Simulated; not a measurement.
Consider the silylene formation by 1,1-elimination: `O=C[SiH2]Cl` → `C=O` + `[SiH]Cl`.

Isolated molecules relaxed with PBE0-D4/def2-TZVP; ΔE leaves out vibrations. CCSD(T)/CBS adds triple-zeta CCSD(T) − MP2 to the extrapolated MP2 energy (def2 sets, frozen cores). This one scheme is used for every species. DFT in def2-TZVPP. B3LYP here is the variant with VWN-RPA as its local correlation; programs differ in this. HSE06 is defined as in plane-wave codes. One conformer a species, not always the lowest.

| level | ΔE (kcal/mol) | difference from CCSD(T)/CBS |
| --- | --- | --- |
| LDA (SPW92) | 48.1 | 5.9 |
| PBE-D4 | 42.2 | 0.0 |
| revPBE-D4 | 41.3 | -0.9 |
| BLYP-D4 | 38.2 | -4.0 |
| B97M-V | 41.0 | -1.2 |
| PBE0-D4 | 44.3 | 2.1 |
| B3LYP-D4 | 40.6 | -1.6 |
| r2SCANh-D4 | 46.5 | 4.3 |
| r2SCAN0-D4 | 46.6 | 4.4 |
| HSE06-D4 | 44.2 | 2.0 |
| BHLYP-D4 | 42.9 | 0.7 |
| CAM-B3LYP-D4 | 42.8 | 0.6 |
| ωB97M-V | 40.7 | -1.5 |
| B2PLYP | 40.6 | -1.6 |
| PBE-QIDH | 45.5 | 3.3 |
| PBE | 40.6 | -1.6 |
| revPBE | 37.3 | -4.9 |
| BLYP | 34.9 | -7.3 |
| r2SCAN | 46.0 | 3.8 |
| PBE0 | 42.9 | 0.7 |
| r2SCANh | 46.0 | 3.8 |
| r2SCAN0 | 46.1 | 3.9 |
| HSE06 | 42.9 | 0.7 |
| BHLYP | 40.9 | -1.3 |
| CAM-B3LYP | 41.3 | -0.9 |
| LC-ωPBE | 46.5 | 4.3 |
| RPA@PBE/def2-TZVPP | 36.7 | -5.5 |
| HF/def2-SVP | 38.0 | -4.2 |
| MP2/def2-SVP | 42.8 | 0.6 |
| CCSD/def2-SVP | 37.8 | -4.4 |
| CCSD(T)/def2-SVP | 38.3 | -3.9 |
| HF/def2-TZVPP | 38.6 | -3.6 |
| MP2/def2-TZVPP | 44.4 | 2.2 |
| SCS-MP2/def2-TZVPP | 42.2 | 0.0 |
| CCSD/def2-TZVPP | 40.0 | -2.2 |
| HF/def2-QZVPP | 38.8 | -3.4 |
| SCS-MP2/def2-QZVPP | 43.2 | 1.0 |
| HF/CBS(def2) | 38.8 | -3.4 |
| MP2/CBS(def2) | 45.9 | 3.7 |
| CCSD/CBS(def2) | 41.5 | -0.7 |
| CCSD(T)/CBS | 42.2 | 0 |

Largest T1 diagnostic among the species: 0.015.

In def2-TZVPP, CCSD(T) changes the Hartree–Fock value by +2.0 kcal/mol (the triples alone add +0.7 kcal/mol) and MP2 changes it by +5.8 kcal/mol. At CCSD(T), def2-SVP lies −3.9 kcal/mol from the extrapolated value and def2-TZVPP −1.6 kcal/mol. From BLYP to BHLYP (50 % exact exchange), in def2-TZVPP and without D4, ΔE moves by +6.1 kcal/mol.

CCSD(T)/CBS has its own doubt, a few kJ/mol and more with outer-core shells, so smaller differences from it don't rank the levels.

Wall times of runs on species here (3 to 7 atoms): HSE06-D4/def2-TZVPP single point, 0.45 s; BLYP-D4/def2-TZVPP single point (3 runs), 0.35 to 1.8 s each; B3LYP-D4/def2-TZVPP single point (3 runs), 0.5 to 3.4 s each; LC-wPBE/def2-TZVPP single point (2 runs), 2.2 to 2.4 s each; PBE0-D4/def2-TZVP relaxation (3 runs), 4.1 to 19 s each; MP2/def2-QZVPP single point, 13 s. They ran on 2 threads of Arm Neoverse V2 (where recorded). Some hosts were shared, and the program was a development build.
